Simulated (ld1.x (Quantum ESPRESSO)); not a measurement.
Pseudopotential generation for Cd (Z = 48): ultrasoft, PBE, scalar-relativistic.

cadmium, ultrasoft, made with ld1.x (Quantum ESPRESSO) 7.5 (PBE, scalar-relativistic). Core [Ar] 3d10 4s2, reference 4p6 4d9 5s0 5p0 (charge +3). Waves: 5s (bound, empty): rcut 1.30, rcutus 1.70 bohr; 5s channel at 2.1 Ry: rcut 1.30, rcutus 1.70 bohr; 4p (bound): rcut 1.50, rcutus 1.75 bohr; 5p (bound, empty): rcut 1.50, rcutus 1.75 bohr; 4d (bound): rcut 0.95, rcutus 1.25 bohr; 4d channel at -1.35 Ry: rcut 0.95, rcutus 1.25 bohr; 4f channel at 0.3 Ry: rcut 1.10, rcutus 1.45 bohr. Local part: all-electron potential smoothed inside 1.75 bohr (lloc = -2). Core correction: none. Augmentation charge: PSQ, inside the norm-conserving radii.

All-electron outer shells of the reference configuration (PBE, scalar-relativistic, ld1.x):

```tsv
shell	level (eV)	outermost node (bohr)	outermost maximum (bohr)
4s	-141.44	0.43	0.79
4p	-102.27	0.43	0.84
4d	-45.82	0.41	0.97
5s	-32.26	1.05	2.05
5p	-24.21	1.16	2.38
```

Task: Does the generator finish with these settings?

Result: Yes, a potential is produced.

Task: Is the overlap operator S = 1 + Σ q|β⟩⟨β| positive definite (Bessel basis up to 400 Ry)?

Result: No: its lowest eigenvalue is -0.073, in the s channel, so the generalised eigenproblem breaks down once the basis is large enough.

Test run stopped at test 1 of 7 (negative rho).

The ghost test of this file was not conclusive. Its overlap operator is not positive definite in a basis up to 400 Ry (lowest eigenvalue s -0.07), so the file is unfit for use: the generalised eigenproblem breaks down once the basis is large enough, and its test numbers describe a broken file.

The run behind this took 1.3 s on one thread (processor not recorded).
